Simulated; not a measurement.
Fm, 100 electrons, occupied as [Rn] 5f12 7s1 7d1 (not the ground configuration). Method: scalar-relativistic Kohn-Sham, LDA (Slater exchange, Perdew-Wang correlation), spin-unpolarised, spherical densities, point nucleus; computed with a radial shooting solver on a logarithmic mesh with Libxc functionals.

Normalised radial functions P(r) = r R(r), r in bohr:

```
   r/bohr * 5d, o 6s, + 6p (the largest magnitude, 1.34, reaches the edge; | marks zero, & curves that meet)
 0.002095                             &  o
 0.002979                             &  o
  0.00427                             *+ o
 0.006071                             *+ o
 0.008702                             *+o
  0.01247                             o*+
  0.01774                           o |* +
  0.02542                         o   |  *+
  0.03644                         o   |  + *
  0.05181                            o+        *
  0.07426                          +  |   o      *
   0.1064                        +    |     o *
   0.1513                          *o +
   0.2169              *      o       |     +
   0.3084                  *          o  +
   0.4421                     +       |          *o
   0.6337                      +      | o                        *
    0.901            o                |       +             *
    1.291        o                    |       *         +
    1.851                   o         | *            +
    2.632                          o  *      +
    3.773                             & +
    5.407                             &
    7.689                             &
    11.02                             &
    15.67                             &
    22.46                             &
    32.19                             &
```

5d: eigenvalue -140.81 eV, 2 radial nodes at r = 0.139, 0.373 bohr, <r> = 0.743 bohr, 90 % of the charge inside 1.08 bohr. 6s: eigenvalue -64.718 eV, 5 radial nodes at r = 0.0131, 0.0550, 0.142, 0.310, 0.661 bohr, <r> = 1.25 bohr, 90 % of the charge inside 1.78 bohr. 6p: eigenvalue -29.468 eV, 4 radial nodes at r = 0.0532, 0.151, 0.343, 0.760 bohr, <r> = 1.61 bohr, 90 % of the charge inside 2.34 bohr.

The calculation behind this took 0.19 s of wall time on one thread (processor not recorded).
